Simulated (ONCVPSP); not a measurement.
## Pseudopotential generation for W (Z = 74): ONCV, LDA (Perdew-Wang 92), scalar-relativistic.

* Element: tungsten (W)
* Generator: ONCVPSP 4.0.1
* Type: optimised norm-conserving Vanderbilt (ONCV)
* Functional: LDA (Perdew-Wang 92)
* Relativity: scalar-relativistic
* Frozen core: [Xe] 4f14
* Valence charge: 6
* Reference configuration: 5d4 6s1 (charge +1)
* Partial waves: 6s: rc 1.95 bohr, ncon 4, nbas 9, qcut 3.5 1/bohr, 2 projectors, debl 2.8 Ha; p scattering state at 0.36 Ha: rc 2.75 bohr, ncon 3, nbas 7, qcut 2.9 1/bohr, 2 projectors, debl 3.7 Ha; 5d: rc 2.50 bohr, ncon 3, nbas 8, qcut 5.3 1/bohr, 2 projectors, debl 3.7 Ha
* Local potential: polynomial inside 1.25 bohr (lpopt 1, dvloc0 0 Ha)
* Core correction: none

All-electron outer shells of the reference configuration (LDA (PZ), scalar-relativistic, ld1.x):

```json
{"shell": "4f", "level (eV)": "-41.03", "outermost node (bohr)": "–", "outermost maximum (bohr)": "0.43"}
{"shell": "6s", "level (eV)": "-12.49", "outermost node (bohr)": "1.28", "outermost maximum (bohr)": "2.54"}
{"shell": "5d", "level (eV)": "-12.00", "outermost node (bohr)": "0.63", "outermost maximum (bohr)": "1.49"}
```

Task: Does the generator finish with these settings?

Result: No. ONCVPSP 4.0.1 stopped with "optimize: ERROR ps0norm > uunorm, code will stop": the continuity conditions at rc already need more norm inside rc than the all-electron wave has, so norm conservation cannot be met. It happened in the s channel.

Run time: the ONCVPSP run behind this lasted 0.39 s of wall time on one thread (processor not recorded).
